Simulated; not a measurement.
The numbers below are computed, except where a source is named.
Dy+, configuration [Kr] 4d10 4f10 5s2 5p5.75 6s1 5d0.25 (fractional occupations, a model configuration).

Level of theory: scalar-relativistic Kohn-Sham, PBE, spin-unpolarised, spherical densities, finite nucleus; Fermi nuclear charge, rms radius 5.2218 fm (a radial shooting solver on a logarithmic mesh with Libxc functionals).

Energy parts (hartree):
total: -12155.7162
kinetic: 13111.9334
electron-nucleus: -29728.7296
Hartree: 4723.8746
exchange-correlation: -262.7946

Orbitals (lengths in bohr, moments of r in powers of bohr; <r^-3> diverges for s and p1/2):
| orbital | occ. | eigenvalue (hartree) | <r^-3> | <r> |
|---|---|---|---|---|
| 1s | 2 | -1971.897 | - | 0.02112 |
| 2s | 2 | -328.6015 | - | 0.08978 |
| 2p | 6 | -291.6247 | 12810 | 0.07945 |
| 3s | 2 | -73.34723 | - | 0.2345 |
| 3p | 6 | -61.99235 | 2724 | 0.2334 |
| 3d | 10 | -47.38448 | 364.7 | 0.2121 |
| 4s | 2 | -14.71881 | - | 0.5300 |
| 4p | 6 | -10.98091 | 609.9 | 0.5617 |
| 4d | 10 | -5.88855 | 68.30 | 0.6099 |
| 4f | 10 | -0.37901 | 9.011 | 0.8695 |
| 5s | 2 | -2.06317 | - | 1.299 |
| 5p | 5.75 | -1.19380 | 77.08 | 1.537 |
| 5d | 0.25 | -0.26522 | 2.882 | 2.732 |
| 6s | 1 | -0.33219 | - | 3.679 |

The highest occupied level is 5d at -7.217 eV. The density falls to 0.001 e/bohr^3 at r = 4.48 bohr.

The run behind this took 0.19 s on one thread (processor not recorded).
